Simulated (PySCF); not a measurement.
Al2(mu-OMe)2(OH)4 (C2H10Al2O6), SMILES C[O][Al]([OH])[OH].C[O][Al]([OH])[OH] (of the two monomers; the molecule is their bridged dimer), neutral, multiplicity 1.

Geometry: B3LYP-D3(BJ)/def2-SVP. The isomer is the one that the SMILES or the coordinates give; other isomers of the formula were not compared. The values are those of a single conformer.

All values below come from C-PCM-M06-2X/def2-SVP (PySCF).

The values are the electrostatic part of the solvation free energy, E(continuum) − E(gas) at the gas-phase geometry, in a cavity of scaled van der Waals radii (PySCF's table); cavitation and dispersion terms are not included. A continuum can't describe solvent molecules that bind to the metal. In vacuum the orbital gap is 10.92 eV. The dipole moment in vacuum is 0.00 D.

Computed values in water (ε = 78.36), chlorobenzene (ε = 5.70), n-hexane (ε = 1.88):
| solvent | ε | ΔG(elec) (kcal/mol) | dipole (D) | gap (eV) |
|---|---|---|---|---|
| water | 78.36 | -15.6 | 0.00 | 11.08 |
| chlorobenzene | 5.70 | -12.8 | 0.00 | 11.05 |
| n-hexane | 1.88 | -7.1 | 0.00 | 11.00 |
